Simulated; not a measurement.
A set of 12 reactions (redistribution), with CCSD(T)/CBS values in kJ/mol:

| reaction | ΔE |
| --- | --- |
| `N[SiH2]N[SiH](N)Cl` + `[O]=[Ta]([OH])([Cl])[Cl]` → `N[SiH2]N[SiH](N)O` + `[O]=[Ta]([Cl])([Cl])[Cl]` | -29.6 |
| `N[SiH2]N[SiH](N)Cl` + `NCBO` → `N[SiH](Cl)BO` + `NCN[SiH2]N` | 179.5 |
| `C[SiH](Cl)Cl` + `C=[CH][Ga]([Cl])[Cl]` → `C[Si](Cl)(Cl)Cl` + `C=[CH][GaH][Cl]` | 23.5 |
| `CC[Si]O` + `[NH2][Ge][Cl]` → `O[Si]Cl` + `C[CH2][Ge][NH2]` | -12.1 |
| `[NH2][Ta]([F])(=[S])[Cl]` + `N[CH2][Zn][F]` → `[NH2][Ta]([NH2])(=[S])[Cl]` + `F[CH2][Zn][F]` | 90.2 |
| `[SiH3]C1=NC1` + `NB(O)F` → `O[SiH2]C1=NC1` + `NBF` | 15.2 |
| `[AlH2][SiH2]CS[SiH3]` + `O[SiH]1C[SiH2]1` → `[AlH2][SiH2][SiH]1C[SiH2]1` + `OCS[SiH3]` | 135.9 |
| `C=C[SiH2][SiH3]` + `BN/C(C)=C\F` → `BN[SiH2]C=C` + `C/C([SiH3])=C\F` | -90.6 |
| `C[SiH](Cl)Cl` + `O[Si](O)(Cl)N[SiH2]Cl` → `O[Si](O)(Cl)[SiH](Cl)Cl` + `CN[SiH2]Cl` | 184.2 |
| `F[SiH](F)S` + `NC[O][ZnH]` → `N[SiH](F)S` + `FC[O][ZnH]` | 56.2 |
| `CC[SiH2]N` + `N=C[SiH2][SeH]` → `N=C[SiH2][SiH2]N` + `CC[SeH]` | 95.1 |
| `C[SiH](Cl)Cl` + `SB(Cl)Br` → `C[Si](S)(Cl)Cl` + `ClBBr` | 7.9 |

Gas-phase electronic energies from the program, PBE0-D4/def2-TZVP geometries. CBS: MP2 limit from def2 TZ/QZ plus the TZ coupled-cluster correction, frozen cores. This one scheme is used for every species. Double bonds are as drawn, so ΔE can hold a change between cis and trans. Functionals use def2-TZVPP. B3LYP here is the variant with VWN-RPA as its local correlation; programs differ in this. Elements past krypton have def2 core potentials. For Br, Ga, Ge, Se, Ta outer-core shells are correlated without core-valence functions, which leaves a few kJ/mol of doubt a bond. Scalar relativity is left out up to krypton. Each species was taken in one conformer, which may not be the lowest. Close contacts that the SMILES don't draw, and that count in the energies: S···Al 2.52 Å in `[AlH2][SiH2]CS[SiH3]`; H···Si 1.63 Å in `O[SiH]1C[SiH2]1`; H···Al 1.99 Å in `[AlH2][SiH2][SiH]1C[SiH2]1`.

Give the mean, mean absolute and largest difference (level minus CCSD(T)/CBS, kJ/mol) for: r2SCAN-D4, B3LYP-D4, ωB97X-V, ωB97M-V, B2PLYP, PBE0, HF/def2-TZVPP, MP2/def2-TZVPP, SCS-MP2/def2-TZVPP, CCSD(T)/def2-TZVPP, MP2/def2-QZVPP, HF/CBS(def2), MP2/CBS(def2), CCSD/CBS(def2). (Estimate.)

The program gave:
```csv
level,mean,mean absolute,largest
r2SCAN-D4,0.7,4.8,-14.6
B3LYP-D4,-0.8,4.2,-12.2
ωB97X-V,-0.9,5.2,-10.8
ωB97M-V,1.8,4.3,11.8
B2PLYP,0.2,2.2,-4.6
PBE0,-1.1,8.5,20.9
HF/def2-TZVPP,1.0,7.4,14.4
MP2/def2-TZVPP,1.6,5.1,9.8
SCS-MP2/def2-TZVPP,0.4,3.3,-10.4
CCSD(T)/def2-TZVPP,0.0,1.8,-4.8
MP2/def2-QZVPP,1.6,5.8,-10.8
HF/CBS(def2),1.1,7.3,-14.8
MP2/CBS(def2),1.6,5.9,-11.0
CCSD/CBS(def2),0.6,1.4,2.7
```

The largest T1 diagnostic in the set is 0.020, for `[NH2][Ta]([F])(=[S])[Cl]` (customary mark 0.02).

CCSD(T)/CBS is a level of theory with its own doubt, and the functionals carry their triple-zeta basis error, so these figures describe this set and don't rank the functionals.

Wall times of runs on species here (4 to 15 atoms): PBE0-D4/def2-TZVPP single point (45 runs), 0.45 to 13 s each on 2 to 4 threads, plus one NVIDIA H100 GPU for 4 of the runs; r2SCAN-D4/def2-TZVPP single point (45 runs), 0.8 to 16 s each on 2 to 4 threads, plus one NVIDIA H100 GPU for 4 of the runs; B97M-V/def2-TZVPP single point (28 runs), 1.1 to 17 s each on 2 to 4 threads; MP2/def2-QZVPP single point (37 runs), 4.8 to 46 s each on 2 to 4 threads, plus one NVIDIA H100 GPU for 4 of the runs; CCSD(T)/def2-QZVPP single point (4 runs), 15 s to 2.8 min each on 2 threads, plus one NVIDIA H100 GPU for 2 of the runs; PBE0-D4/def2-TZVP vibrational analysis (28 runs), 11 s to 5 min each on 2 to 4 threads. They ran on various AMD EPYC, Arm Neoverse and Intel Xeon processors (where recorded). Some hosts and some GPUs were shared, and the program was a development build.
